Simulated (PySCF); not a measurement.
Isomers C₆H₁₀O:

A. SMILES C=CCC(=C)OC
B. `C1C(=C)CC1OC`
C. `CO[C@@H]1C=C[C@@H]1C`

Spectrum 1. ¹H NMR (500 MHz, computed): δ 6.69 (m, 1H), 6.66 (m, 1H), 4.25 (m, 1H), 3.52 (s, 3H), 3.07 (m, 1H), 1.16 (d, 3H). ¹³C{¹H} NMR (computed): δ 155.2 (CH), 144.8 (CH), 82.4 (CH), 58.2 (CH3), 47.6 (CH), 17.7 (CH3).

Spectrum 2. ¹H NMR (500 MHz, computed): δ 5.31 (s, 2H), 3.78 (m, 1H), 3.37 (s, 3H), 2.95 (m, 2H), 2.82 (m, 2H). ¹³C{¹H} NMR (computed): δ 150.5 (C), 115.1 (CH2), 73.2 (CH), 57.7 (CH3), 40.9 (CH2).

Spectrum 3. ¹H NMR (500 MHz, computed): δ 6.37 (m, 1H), 5.31 (m, 1H), 5.22 (m, 1H), 4.09 (br s, 1H), 3.79 (br s, 1H), 3.71 (s, 3H), 2.84 (d, 2H). ¹³C{¹H} NMR (computed): δ 172.4 (C), 146.4 (CH), 120.2 (CH2), 83.9 (CH2), 56.1 (CH3), 48.0 (CH2).

All values are calculated (PySCF 2.14.0 with density-fitted response routines): geometry: GFN2-xTB, shieldings: GIAO PBE0/pcSseg-1. Relativity neglected, fast rotation and ring inversion assumed for equivalent nuclei, a single conformation, isolated molecule.

Chemical shifts δ = σref − σ; ¹H (σref 31.72) and ¹³C (σref 186.93) vs TMS, all at this level. Where no couplings were computed, multiplicities follow the n + 1 count of equivalent neighbours, and m marks all less simple cases (inequivalent or close neighbours, rings, F or P nearby). Shifts are as computed. Against solution values, carbons near 30 ppm lie about +3 ppm off and those near 130 ppm about +5 ppm. Of 1313 compounds with measured shifts, 239 miss one by over three times the rms of a fit or turn the order of signals round; such compounds aren't used in these exercises.

**Question.** Which spectrum belongs to which compound?

**Answer.** 1–C, 2–B, 3–A.

- Spectrum 1 (C): 6 ¹³C signals; δC 155.2 is an alkene CH; δC 144.8 is an alkene CH.
- Spectrum 2 (B): 5 ¹³C signals; δC 150.5 is a fully substituted alkene carbon; δC 115.1 is a terminal =CH2 carbon.
- Spectrum 3 (A): 6 ¹³C signals; δC 172.4 is an alkene carbon bearing oxygen; δC 146.4 is an alkene CH.

Timing: 3 timed runs behind this (PBE0/pcSseg-1 NMR shielding; inputs of 17 atoms) needed 13 to 29 s of wall time each, on one thread of various AMD EPYC and Intel Xeon processors. The hosts were shared with other jobs, which can slow a run.
